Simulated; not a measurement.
The germanium ion Ge3+, 29 electrons, occupied as [Ar] 3d9.5 4s1 5s0.5 (fractional occupations, a model configuration).

Calculated with a radial shooting solver on a logarithmic mesh with Libxc functionals: scalar-relativistic Kohn-Sham, PBE, spin-polarised, spherical densities, point nucleus; open shells are filled with parallel spins first.

Energy parts (eV):
| part | energy |
|---|---|
| total | -57030.300 |
| kinetic | 58067.034 |
| electron-nucleus | -136238.275 |
| Hartree | 23271.837 |
| exchange-correlation | -2130.897 |

Orbitals (lengths in bohr, moments of r in powers of bohr):
1s up: occ. 1; eigenvalue (eV) -11005.15; <r^2> 0.002973
1s down: occ. 1; eigenvalue (eV) -11005.04; <r^2> 0.002973
2s up: occ. 1; eigenvalue (eV) -1415.813; <r^2> 0.05203
2s down: occ. 1; eigenvalue (eV) -1415.357; <r^2> 0.05202
2p up: occ. 3; eigenvalue (eV) -1242.707; <r^2> 0.04136
2p down: occ. 3; eigenvalue (eV) -1242.344; <r^2> 0.04134
3s up: occ. 1; eigenvalue (eV) -211.5317; <r^2> 0.4455
3s down: occ. 1; eigenvalue (eV) -210.6828; <r^2> 0.4451
3p up: occ. 3; eigenvalue (eV) -158.5335; <r^2> 0.4855
3p down: occ. 3; eigenvalue (eV) -157.6602; <r^2> 0.4845
3d up: occ. 5; eigenvalue (eV) -71.7288; <r^2> 0.6320
3d down: occ. 4.5; eigenvalue (eV) -70.7332; <r^2> 0.6255
4s up: occ. 1; eigenvalue (eV) -45.0230; <r^2> 3.604
4s down: occ. 0; eigenvalue (eV) -43.0746; <r^2> 3.575
5s up: occ. 0.5; eigenvalue (eV) -18.5934; <r^2> 16.98

The highest occupied level is 5s up at -18.593 eV. The configuration is held as typed, so some empty levels lie below it. Spin moment in Bohr magnetons: 2.

Cost: the run behind this took 0.25 s of wall time on one thread (processor not recorded).
